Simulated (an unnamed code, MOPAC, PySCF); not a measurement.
Complex: HF (SMILES F) (first 2 atoms) with C3H6O (SMILES CC(C)=O); geometry from B3LYP-D3(BJ)/def2-TZVP.
(charge 0, multiplicity 1):
```xyz
12

F      0.548    -0.266     0.370
H     -0.028    -0.299     1.130
C      1.322     0.035     3.554
C     -0.162    -0.208     3.581
C     -0.826    -0.279     4.929
O     -0.816    -0.340     2.562
H      1.513     1.065     3.870
H      1.829    -0.614     4.271
H      1.724    -0.111     2.555
H     -1.908    -0.296     4.819
H     -0.499    -1.189     5.440
H     -0.520     0.562     5.554
```

Monomers are frozen at their geometry in the pair; levels with a basis set take the counterpoise correction. Rows marked so take none.

Cores are frozen in the correlated methods. CBS: X⁻³ extrapolation of the correlation energy, Hartree–Fock from the larger set. Rows in 3-21G, 6-31G* carry no dispersion term and start afresh at each structure (6-31G* with six Cartesian d functions). MP2/6-31G* freezes PySCF's default core. The state that PM6 reach isn't checked.

The values were computed with the unnamed code; MOPAC for PM6 (differences of heats of formation); PySCF for 3-21G rows, 6-31G* rows, the dispersion terms. Each number belongs to the level named beside it.

Other levels give for the interaction energy: PBE/def2-TZVPPD -11.68; B3LYP/def2-TZVPPD -11.15; B3LYP-D3(BJ)/def2-TZVPPD -12.40; wB97M-V/def2-TZVPPD -11.90; MP2/CBS(aug-cc-pVDZ, aug-cc-pVTZ) + ΔCCSD(T)/aug-cc-pVDZ -11.09 kcal/mol.

Common cheap choices:

| level | interaction energy (kcal/mol) | less -11.09 (MP2/CBS(aug-cc-pVDZ, aug-cc-pVTZ) + ΔCCSD(T)/aug-cc-pVDZ) |
|---|---|---|
| PM6 | -4.45 | 6.64 |
| HF/3-21G (no counterpoise) | -16.60 | -5.51 |
| HF/6-31G* (no counterpoise) | -11.25 | -0.16 |
| BP86/6-31G* (no counterpoise) | -13.17 | -2.08 |
| B3LYP/3-21G (no counterpoise) | -19.40 | -8.31 |
| B3LYP/6-31G* (no counterpoise) | -13.85 | -2.76 |
| M06-2X/6-31G* (no counterpoise) | -13.68 | -2.59 |
| MP2/6-31G* | -7.79 | 3.30 |
